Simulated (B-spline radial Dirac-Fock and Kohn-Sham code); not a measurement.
Z = 94 (plutonium), transition energy 597 keV. Level of theory: a Dirac-Hartree-Slater potential of the neutral atom with a Latter tail (no hole, which puts coefficients of high multipoles low close above an edge), finite nucleus with surface currents; a B-spline atomic structure program. Subshells that would emit electrons below 1 keV are left out.

Problem. A pure transition shows α(K) = 0.00830, L1/L2 = 5.45 and L1/L3 = 11.1. What is its multipolarity?
A. E1
B. E2
C. E3
D. M2
E. M4
F. M3
G. M1
H. E4

Solution. A. For comparison, α(K), L1/L2, L1/L3 are E2 0.0226, 0.972, 4.18; E3 0.0548, 0.508, 3.29; E4 0.122, 0.368, 2.79; M1 0.146, 7.49, 229; M2 0.340, 5.83, 33.2; M3 0.646, 4.29, 7.66; M4 1.21, 3.36, 3.21.

Values without a named source are computed, but for edge energies of neutral atoms, which are taken from tables.
